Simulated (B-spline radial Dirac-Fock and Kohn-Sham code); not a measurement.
Dipole and non-dipole photoemission parameters of Cm 6s

System: neutral curium, configuration 1s2 2s2 2p6 3s2 3p6 3d10 4s2 4p6 4d10 4f14 5s2 5p6 5d10 5f7 6s2 6p6 6d1 7s2; threshold 60.11 eV (orbital energy of the model). Calculated with a radial finite-basis atomic code, using Dirac-Hartree-Slater photoionisation with a Latter tail; cross sections with all multipoles, angular parameters from the dipole term and its interference with E2.

For linearly polarised light dσ/dΩ = σ/(4π) [1 + β P₂(cos θ) + (δ + γ cos²θ) sin θ cos φ], with θ from the polarisation vector and φ the angle between the beam and the projection of the electron momentum on the plane normal to the polarisation.

```tsv
hν (eV)	σ (kb)	β	γ
100	86.6	-0.848	-0.008
116	65.9	-0.779	-0.071
125	?	?	?
167	40.6	-0.171	-0.065
182	36.9	-0.011	-0.037
400	15.1	0.951	0.296
527	10.7	1.147	0.410
748	6.73	1.325	0.530
822	5.90	1.364	0.558
1000	4.47	1.434	0.606
1253.6	3.20	1.502	0.641
1430	2.63	1.536	0.652
1530	2.38	1.552	0.655
1860	1.76	1.595	0.654
2290	1.27	1.635	0.632
3960	0.515	1.712	0.459
5200	0.326	1.743	0.324
5414.7	0.304	1.747	0.302
5520	0.294	1.749	0.291
6000	0.255	1.757	0.243
6370	0.230	1.762	0.208
7980	0.154	1.781	0.073
8660	0.133	1.786	0.025
10400	0.0951	1.799	-0.072
12000	0.0729	1.807	-0.136
13300	0.0601	1.813	-0.172
15000	0.0478	1.818	-0.200
```

Question: Give the values at 125 eV.

Answer: σ = 58.4 kb, β = -0.691, γ = -0.089.
